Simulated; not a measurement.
A made-up structure of CHBCl2, closed shell:

```
5
angstrom
Cl -0.6235 -1.6195 1.8958
B 0.2699 0.3964 -0.3640
C -0.1238 -0.4897 0.6282
Cl -0.8345 0.7396 -1.8208
H 1.2681 0.9675 -0.3679
```

It is relaxed with PBE-D4/def2-SVP and then PBE0-D4/def2-TZVP. Atoms count as bonded within 1.22 times the sum of their covalent radii (H–H: 0.88 Å). The end point is not checked to be a true minimum.

(1) Does its bonding change? (A judgement: the text doesn't fix the answer.)

Results:

(1) By the calculation: Yes. Formed: C3–H5; broken: B2–H5.

Where it ends: The first stage lowers the energy by 1.76 eV in 23 steps. It ends as CHBCl₂ ([Cl][B][CH][Cl]):
```tsv
atom	x (Å)	y (Å)	z (Å)
Cl1	-0.3605	-1.3381	1.4595
B2	-0.2617	0.2919	-0.7128
C3	0.3248	-0.0754	0.4897
Cl4	-0.9652	0.7376	-2.1623
H5	1.2187	0.3782	0.8972
```

Labels in which every atom is bracketed show which atoms are joined, not bond orders.

For scale, one of the runs: PBE0-D4/def2-TZVP relaxation, 142 basis functions, launched by `dft run in.yaml --threads 2 --pin off --events-out ev --progress --plain --max-ram 4352MiB`. The run took about 15 s on 2 CPU threads of an INTEL XEON PLATINUM 8581C (shared host).

Hardware for the timed run behind this: 2 threads of Intel Xeon Platinum 8581C. The machine was shared, and the program was a development build.
